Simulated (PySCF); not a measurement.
A GIAO shielding run with PySCF 2.14 (density fitting, non-relativistic, gas phase) on `[GeH3][Se][GeH3]`, Ge2H6Se:

```
$ OMP_NUM_THREADS=1 python probes_run.py task.json out

{"job": {"kind": "nmr", "xc": "PBE0", "basis": {"default": "pcSseg-1", "Ge": "pcSseg-2"}}, "charge": 0, "multiplicity": 1}
Se     0.027183    -0.023157    -1.627211
Ge     1.756328    -0.020736    -0.026493
H      3.066635     0.067066    -0.822223
H      1.710382    -1.315820     0.803906
H      1.605305     1.194698     0.906103
Ge    -1.724917     0.005002    -0.052124
H     -3.017931    -0.183222    -0.859131
H     -1.745175     1.350717     0.694548
H     -1.545069    -1.143989     0.956963
```

Hardware: 1 thread of an Intel Xeon, shared host. The job also computes population analyses, field gradients.

(1) How large is the calculation?

(2) How long does it take, and how much memory does it need?

(3) And these other runs on the same molecule and hardware: GIAO shielding at B3LYP/pcSseg-1 (pcSseg-2 on Ge); GIAO shielding at PBE/pcSseg-1 (pcSseg-2 on Ge); spin–spin coupling at PBE/pcJ-1 (pcSseg-1 on Ge, pcSseg-1 on Se)?

Results:

(1) 104 electrons, 197 basis functions and 1049 auxiliary functions.

(2) 88 s of wall time, with 11 SCF cycles and 5 response iterations; peak memory 1.1 GiB. Times on a shared host scatter by some tens of per cent.

(3) B3LYP/pcSseg-1 (pcSseg-2 on Ge): 197 functions, 60 s; PBE/pcSseg-1 (pcSseg-2 on Ge): 197 functions, 81 s; PBE/pcJ-1 (pcSseg-1 on Ge, pcSseg-1 on Se): 183 functions, 75 s.
